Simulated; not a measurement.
An input meant for Cu(PH3)H (CuPH4) (charge 0, singlet; atoms displaced at random, 0.08 Å in each coordinate).

```yaml
crystal:
  periodic: [false, false, false]
  atoms:
    - {symbol: Cu, position_ang: [0.112287, -0.060995, -3.411113]}
    - {symbol: P, position_ang: [0.026939, 0.015727, 1.442513]}
    - {symbol: H, position_ang: [1.954334, -1.958533, 2.880662]}
    - {symbol: H, position_ang: [-2.363737, -0.428678, 3.056386]}
    - {symbol: H, position_ang: [1.015999, 2.551787, 2.675985]}
    - {symbol: H, position_ang: [0.086719, -0.011986, -7.021685]}
basis:
  gaussian: {orbitals: def2-mTZVP, fitting: {mean_field: def2-universal-jkfit}}
hamiltonian: {xc: {name: BLYP}, dispersion: d4}
```

```sh
$ dft run in.yaml --threads 4 --pin off --events-out ev --progress --plain --max-ram 3916MiB
```

Shortened log:

```
Functional definition: BLYP
464 factors; integrals over basis functions are off by at most 1.3e0 eV
mean field evaluation 1: about -53964.4646 eV, gradient 7.0e1 eV
mean field evaluation 2: about -53879.4230 eV, gradient 2.0e2 eV
mean field evaluation 4: about -53941.6815 eV, gradient 1.4e2 eV
mean field evaluation 8: about -53981.2817 eV, gradient 6.7e0 eV
mean field evaluation 16: about -53967.3244 eV, gradient 3.4e1 eV
mean field evaluation 32: about -53928.0750 eV, gradient 1.5e2 eV
mean field evaluation 64: about -53977.5510 eV, gradient 2.0e1 eV
mean field -53981.89807593 eV, -1983.7981640458 hartree, gradient 7.0e-6 eV, S^2 0.000000; 4 other end points of the search recorded, 0 dependent functions left out
reference -53981.89856009 eV, -1983.7981818382 hartree; 24, 24 occupied and 43, 43 virtual orbitals, 464 factors
Total energy: -53982.02351003 eV, -1983.8027736640 hartree
```

Question: Something in this input is off. What?

Answer: The geometry is stretched to more than twice its size. Self-consistency was reached. The result belongs to that input, not to the species as meant.

The calculation behind this (6 atoms in its input) needed 1.1 s (wall time) on 4 threads of Intel Xeon 6975P-C. The host was shared, and the program was a development build.
